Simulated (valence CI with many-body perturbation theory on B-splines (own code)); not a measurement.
Lr³²⁺: one-electron terms

Calculated by valence CI with perturbative core correlation (CI+MBPT): three valence electrons over a frozen Dirac-Fock core [Xe] 4f14, radial functions for each j: 7 s, 7 p, 8 d, 6 f, 4 g, 1 h, with the one-electron correlation potential Σ1 (screened to all orders), the two-electron term Σ2, the three-electron term Σ3, Breit, model QED; selected single and double excitations, second order for the rest, scaled by the run's own slope (own B-spline code, finite nucleus).

No measured spectrum was set against this ion. As an estimate, large intervals hold to a few tenths of a per cent, small ones and those within an open d or f shell to about a per cent. The list stops below the first excitations out of the core.

These are the spectroscopic orbitals of the CI (the correlating ones are not listed), shaped by the core and the other valence electrons. h is the expectation value of the core's Dirac-Fock operator, without the valence repulsion; Σ1 is computed up to l = 3 at one energy for each symmetry, that of its lowest orbital but kept below the first core excitation, so for empty shells it is not the orbital's own correlation shift; Breit and QED include the response of the core.

| Orbital | h (hartree) | Σ1 (cm⁻¹) | Breit (cm⁻¹) | QED (cm⁻¹) | ⟨r⟩ (bohr) |
| --- | --- | --- | --- | --- | --- |
| 6s1/2 | -31.323 | -15972 | 5558 | 4433 | 0.8722 |
| 7s1/2 | -20.67 | -6355 | 2951 | 2361 | 1.317 |
| 8s1/2 | -14.704 | -3351 | 1729 | 1409 | 1.853 |
| 6p1/2 | -29.686 | -15478 | 8415 | 633 | 0.8968 |
| 7p1/2 | -19.772 | -6497 | 4579 | 350 | 1.352 |
| 8p1/2 | -14.156 | -3492 | 2684 | 212 | 1.900 |
| 6p3/2 | -27.388 | -10997 | 3685 | 767 | 0.9769 |
| 7p3/2 | -18.522 | -5031 | 2081 | 436 | 1.446 |
| 8p3/2 | -13.396 | -2814 | 1501 | 269 | 2.010 |
| 5d3/2 | -40.352 | -20788 | 6730 | -809 | 0.6006 |
| 6d3/2 | -24.834 | -10117 | 3085 | -275 | 1.020 |
| 7d3/2 | -17.079 | -5077 | 1740 | -149 | 1.517 |
| 5d5/2 | -39.44 | -19092 | 3948 | -362 | 0.6168 |
| 6d5/2 | -24.405 | -9996 | 1913 | -88.7 | 1.039 |
| 7d5/2 | -16.838 | -5050 | 1123 | -45.3 | 1.540 |
| 5f5/2 | -32.93 | -36308 | 1328 | -724 | 0.6513 |
| 6f5/2 | -21.351 | -10827 | 792 | -297 | 1.107 |
| 5f7/2 | -32.701 | -31429 | 59.3 | -546 | 0.6578 |
| 6f7/2 | -21.231 | -10333 | 174 | -216 | 1.115 |
| 5g7/2 | -26.622 |  | -531 | -366 | 0.6904 |
| 5g9/2 | -26.597 |  | -1018 | -325 | 0.6923 |

Among the shells of the start configuration 5d3, Σ1 is largest in size for 5d3/2, where it is 0.23 % of h.

Lowest root of each symmetry, sizes in configuration state functions:

```tsv
J	Parity	Roots	Reference	Variational	Second order	Change by selected CI (cm⁻¹)	Change by second order (cm⁻¹)
1/2	even	3	63	2764	7166	-1789	-1
3/2	even	6	109	4681	11525	-1993	-1
5/2	even	6	128	5653	14977	-1317	-1
7/2	even	4	117	5376	13826	-1686	-1
9/2	even	4	95	4929	15359	-1695	-1
11/2	even	1	60	2480	9472	-1711	-2
1/2	odd	5	73	4068	4193	-1403	-1
3/2	odd	6	134	6569	7650	-1794	-1
5/2	odd	9	164	8366	9676	-2532	-1
7/2	odd	8	165	8402	12791	-1046	-1
9/2	odd	8	141	7682	11673	-1194	-1
11/2	odd	5	105	5877	9404	-1301	-1
13/2	odd	3	66	4093	9096	-1658	-1
15/2	odd	2	37	2027	4643	-1682	-1
```

The run behind this took 49 s of wall time on one thread of Intel Xeon at 2.3 GHz. The host was shared, so the time is rough.
